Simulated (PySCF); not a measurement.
Compound: (H2In-mu-CCH)2, C4H6In2.
Bonds: In1–C4, In1–C9, C4–C5, C4–In6, In6–C9, C9–C10. Hydrogens: H2, H3 on In1; H11 on C5; H7, H8 on In6; H12 on C10.

The closed-shell ground state was solved at several levels (PySCF, density fitting, gas phase). Geometry: PBE0-D3(BJ)/def2-SVP, one conformer, isolated molecule. Atoms past krypton carry effective core potentials; spin–orbit coupling is left out.

| level | basis functions | HOMO (eV) | LUMO (eV) | gap (eV) | dipole (D) |
| --- | --- | --- | --- | --- | --- |
| wB97X-D/pcSseg-1 (def2-TZVP on In) | 198 | -9.67 | 0.03 | 9.70 | 0.05 |
| PBE0/pcSseg-1 (def2-TZVP on In) | 198 | -7.82 | -1.62 | 6.20 | 0.05 |

(1) Estimate the row for PBE0/def2-SVPD, a basis of 192 functions; the other rows only guide the guess.

(2) Over all these levels, which gives the widest orbital gap and which the narrowest?

(3) How far do the dipole and the HOMO energy spread over the levels?

## Answers

(1) HOMO -7.84 eV, LUMO -1.70 eV, gap 6.14 eV, dipole 0.05 D.

(2) wB97X-D/pcSseg-1 (def2-TZVP on In) (range-separated hybrid) has the widest, 9.70 eV, and PBE0/def2-SVPD (global hybrid, 25 % exact exchange) the narrowest, 6.14 eV. Functional and basis both differ between the two, so the spread mixes both effects.

(3) The dipole runs from 0.05 to 0.05 D (mean 0.05 D) and the HOMO from -9.67 to -7.82 eV.

Wall-clock times with 12 atoms in the input: PBE0/pcSseg-1 In:def2-TZVP NMR shielding, 28 s; wB97X-D/pcSseg-1 In:def2-TZVP NMR shielding, 31 s; TDDFT PBE0/def2-SVPD, 2.2 min. They ran on one thread of Intel Xeon 6975P-C. The times give a sense of scale, and aren't a controlled comparison. The hosts were shared with other jobs.
